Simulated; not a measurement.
Question: These are the eigenvalues of the occupied orbitals of an atom or ion with whole-number occupations (eV). Calculated with a radial shooting solver on a logarithmic mesh with Libxc functionals: Dirac Kohn-Sham, relativistic LDA (MacDonald-Vosko exchange, VWN5 correlation), spin-unpolarised, spherical densities, finite nucleus; Fermi nuclear charge, rms radius of each element as measured or else 0.836 A^(1/3) + 0.57 fm.

1s1/2: -167904.0
2s1/2: -33495.68
2p1/2: -32554.19
2p3/2: -24322.42
3s1/2: -8962.701
3p1/2: -8514.178
3p3/2: -6541.439
3d3/2: -5843.801
3d5/2: -5484.741
4s1/2: -2586.841
4p1/2: -2371.716
4p3/2: -1819.202
4d3/2: -1483.483
4d5/2: -1389.337
4f5/2: -945.0925
4f7/2: -917.8038
5s1/2: -738.1067
5p1/2: -644.5359
5p3/2: -490.7366
5d3/2: -353.9139
5d5/2: -331.2234
6s1/2: -224.6057
6p1/2: -191.7262
5f5/2: -171.7733
5f7/2: -167.2906
6p3/2: -158.5227

Which element is it, and in what charge state? The configuration may be excited. Open shells, if any, fill j = l - 1/2 first.

Answer: Z = 107, bohrium, charge +9: Bh9+ in [Rn] 5f12. The list shows which subshells hold electrons but not how many an open one holds; the 1s level, -6170.4 hartree, gives Z - s = 111.1 by -(Z - s)^2/2, which with screening and relativity narrows Z to a few neighbours, and the depths of the outer levels then fix element, charge and occupations together.

The calculation behind this took 0.19 s of wall time on one thread (processor not recorded).
